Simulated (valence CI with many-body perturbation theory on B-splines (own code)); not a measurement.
**At⁷²⁺ in brief**

Calculated by configuration interaction combined with many-body perturbation theory (CI+MBPT): three valence electrons over a frozen Dirac-Fock core [Ne], radial functions for each j: 11 s, 11 p, 10 d, 8 f, 5 g, 2 h, with the one-electron correlation potential Σ1, the two-electron term Σ2, the three-electron term Σ3, Breit, model QED; selected CI, second order for the rest, scaled by the run's own slope (own B-spline code, finite nucleus).

The last digits are not significant, and no measured levels were compared; by estimate large intervals hold to a few tenths of a per cent, small ones and those within an open d or f shell to about a per cent.

Levels are named by their leading jj configuration (3d3/2^4 stands for four electrons in 3d with j = 3/2), which in mixed levels can hold well under half, so a name can repeat and another be missing.

Rates and lifetimes use the calculated energies. Strong lines usually hold to 10 to 20 %, long lifetimes can be off by a factor of two.

(1) What is the ground level?

(2) How well does LS coupling describe the low levels?

(3) Among levels below 37395 × 10³ cm⁻¹, which E1 lines absorb most strongly from the ground level?

(4) Name the longest-lived excited levels whose lifetime is computed, and their main decay.

(5) Where does the other parity begin?

(6) What is the ionisation energy?

Answers

(1) (3s^2 3p1/2) J=1/2, composition 100 % 3s2 3p 2P°, g = 0.640.

(2) Among the lowest 20 levels the leading LS term, summed over configurations, holds 59 % on average. For single configurations the figures are 56 % in LS and 92 % in jj coupling. Terms mix most in the J = 3/2 level at 9260.5 × 10³ cm⁻¹, where the leading one holds 30 %.

(3) to (3s^2 3d3/2) J=3/2 at 1.249 nm, f = 0.610; to (3s 3p1/2 3p3/2) J=1/2 at 1.314 nm, f = 0.249; to (3s 3p1/2 4p1/2) J=3/2 at 0.2718 nm, f = 0.198.

(4) (3s 3p3/2 3d5/2) J=9/2 at 16133 × 10³ cm⁻¹ lives 604 ps, mostly by M1 to (3s 3p1/2 3d5/2) J=7/2; (3s^2 3p3/2) J=3/2 at 5734.5 × 10³ cm⁻¹ lives 259 ps, mostly by E1 to (3s 3p1/2^2) J=1/2.

(5) At (3s 3p1/2^2) J=1/2, 1705.7 × 10³ cm⁻¹.

(6) 9498 eV; NIST lists 9500 ± 70 eV (theoretical).

Timing: the run behind this took 67 s on one thread of Arm Neoverse V1. The host was shared, so the time is rough.
